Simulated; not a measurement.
Bk4+, 93 electrons, occupied as [Rn] 5f7. Calculated with a radial shooting solver on a logarithmic mesh with Libxc functionals: scalar-relativistic Kohn-Sham, PBEsol, spin-polarised, spherical densities, point nucleus; open shells are filled with parallel spins first (spin-orbit coupling, left out, can overturn this in heavy ions).

Local quantities along the radius. ELF = 1/(1 + alpha^2) is the electron localisation function; alpha = (tau - tau_W)/tau_unif compares the Pauli kinetic energy density with that of the uniform gas (summed over spins); r v_xc is r times the local exchange-correlation potential of spin up (hartree bohr). tau is taken from the large components.

| r (bohr) | ELF | alpha | r v_xc |
|---|---|---|---|
| 0.0009412 | 1.000 | 0.01919 | -0.1545 |
| 0.001096 | 1.000 | 0.02088 | -0.1674 |
| 0.001276 | 0.999 | 0.02292 | -0.1822 |
| 0.001485 | 0.999 | 0.02544 | -0.1988 |
| 0.001729 | 0.999 | 0.02859 | -0.2172 |
| 0.002013 | 0.999 | 0.03257 | -0.2375 |
| 0.002324 | 0.999 | 0.03740 | -0.2582 |
| 0.002706 | 0.998 | 0.04403 | -0.2817 |
| 0.00315 | 0.997 | 0.05292 | -0.3066 |
| 0.003667 | 0.996 | 0.06508 | -0.3325 |
| 0.004269 | 0.993 | 0.08212 | -0.3589 |
| 0.00497 | 0.989 | 0.1066 | -0.3854 |
| 0.00574 | 0.981 | 0.1405 | -0.4097 |
| 0.006682 | 0.964 | 0.1941 | -0.4339 |
| 0.007779 | 0.929 | 0.2765 | -0.4556 |
| 0.009056 | 0.860 | 0.4040 | -0.4741 |
| 0.01054 | 0.738 | 0.5964 | -0.4894 |
| 0.01227 | 0.573 | 0.8632 | -0.5021 |
| 0.01429 | 0.424 | 1.166 | -0.5147 |
| 0.0165 | 0.346 | 1.376 | -0.5319 |
| 0.01921 | 0.344 | 1.380 | -0.5649 |
| 0.02236 | 0.423 | 1.169 | -0.6192 |
| 0.02603 | 0.554 | 0.8970 | -0.6887 |
| 0.03031 | 0.676 | 0.6927 | -0.7603 |
| 0.03528 | 0.740 | 0.5923 | -0.8225 |
| 0.04075 | 0.738 | 0.5966 | -0.8651 |
| 0.04744 | 0.656 | 0.7237 | -0.8889 |
| 0.05523 | 0.501 | 0.9977 | -0.8945 |
| 0.06429 | 0.370 | 1.305 | -0.9016 |
| 0.07485 | 0.366 | 1.315 | -0.9492 |
| 0.08713 | 0.494 | 1.011 | -1.051 |
| 0.1006 | 0.640 | 0.7502 | -1.153 |
| 0.1171 | 0.703 | 0.6500 | -1.223 |
| 0.1364 | 0.633 | 0.7610 | -1.232 |
| 0.1588 | 0.436 | 1.138 | -1.193 |
| 0.1848 | 0.314 | 1.478 | -1.179 |
| 0.2152 | 0.418 | 1.179 | -1.289 |
| 0.2485 | 0.616 | 0.7901 | -1.419 |
| 0.2893 | 0.713 | 0.6345 | -1.504 |
| 0.3368 | 0.666 | 0.7087 | -1.479 |
| 0.3921 | 0.475 | 1.052 | -1.363 |
| 0.4564 | 0.308 | 1.500 | -1.252 |
| 0.5314 | 0.382 | 1.272 | -1.294 |
| 0.6186 | 0.586 | 0.8410 | -1.399 |
| 0.7144 | 0.643 | 0.7454 | -1.453 |
| 0.8317 | 0.566 | 0.8754 | -1.443 |
| 0.9682 | 0.464 | 1.076 | -1.398 |
| 1.127 | 0.447 | 1.112 | -1.358 |
| 1.312 | 0.520 | 0.9601 | -1.320 |
| 1.528 | 0.591 | 0.8323 | -1.253 |
| 1.764 | 0.586 | 0.8398 | -1.143 |
| 2.054 | 0.481 | 1.038 | -0.9653 |
| 2.391 | 0.285 | 1.583 | -0.7305 |
| 2.783 | 0.102 | 2.966 | -0.5436 |
| 3.24 | 0.021 | 6.893 | -0.4533 |
| 3.772 | 0.002 | 20.42 | -0.3307 |
| 4.357 | 0.000 | 73.74 | -0.1964 |
| 5.072 | 0.000 | 384.5 | -0.09440 |

On this mesh the ELF has minima near r = 0.019, 0.075, 0.18, 0.46, 1.1 bohr, which separate the shells, and maxima near 0.035 (0.74), 0.12 (0.70), 0.29 (0.71), 0.71 (0.64), 1.5 (0.59).

Self-consistent cycle (total energy in hartree, residual of the potential): 1: -32029.85495, 3e+01; 2: -32061.22264, 1e+01; 3: -32067.56000, 1e+00; 4: -32066.91478, 1e+00; 5: -32067.08645, 3e-01; 6: -32067.10655, 6e-02; 7: -32067.10802, 4e-03; 8: -32067.10803, 3e-03; 9: -32067.10805, 1e-04; 10: -32067.10805, 6e-05; 11: -32067.10805, 6e-06; 12: -32067.10805, 4e-06; 13: -32067.10805, 7e-08; 14: -32067.10805, 5e-09.

Cost: the run behind this took 0.49 s (wall time) on one thread (processor not recorded).
